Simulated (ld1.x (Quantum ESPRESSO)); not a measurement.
Building the TM potential for Mo (Z = 42) (PBE, scalar-relativistic).

molybdenum, norm-conserving Troullier–Martins (Kleinman–Bylander form), made with ld1.x (Quantum ESPRESSO) 7.5 (PBE, scalar-relativistic). Core [Kr], reference 4d5 5s1 5p0. Waves: 5s (bound): rc 2.25 bohr; 4d (bound): rc 2.35 bohr; 5p (bound, empty): rc 4.05 bohr. Local part: the p channel. Core correction: none.

All-electron outer shells of the reference configuration (PBE, scalar-relativistic, ld1.x):

```
shell  level (eV)  outermost node (bohr)  outermost maximum (bohr)
   4s      -64.35                   0.51                      0.99
   4p      -38.49                   0.52                      1.08
   5s       -4.09                   1.34                      2.93
   4d       -3.75                   0.53                      1.38
   5p       -1.04                   1.54                      4.11
```

(1) Estimate the cutoffs (Ry, on a coarse ladder) from which the occupation-weighted sum of valence levels, in a spherical-Bessel basis at the reference potential, stays within 10 and 1 mRy of its value at 400 Ry.

(2) Does the potential have ghost states?

(3) Which valence shell sets the plane-wave cutoff?

(4) Tests: 4d5 5s0 5p0; 4d4 5s0 5p0; 4d3 5s0 5p0; 4d4 5s1 5p1; 4d5 5s0 5p1; 4d2 5s0 5p0; 4d5.5 5s0.5 5p0. Which has the largest error in its energy relative to the reference configuration, and how large is it?

Results:

(1) 35 Ry and 40 Ry.

(2) No extra level below or beside the all-electron valence levels (s, d, p, f tested). The logarithmic derivative shows an extra or strongly shifted pseudo pole above the reference energy (s near 1.44 Ry).

(3) 4d: its level needs 35 Ry to come within 1 mRy, against 25 Ry for 5s.

(4) 4d2 5s0 5p0, with -688 meV (all-electron minus pseudo) on +88.60 eV.

The run behind this took 6.7 s of wall time on one thread (processor not recorded).
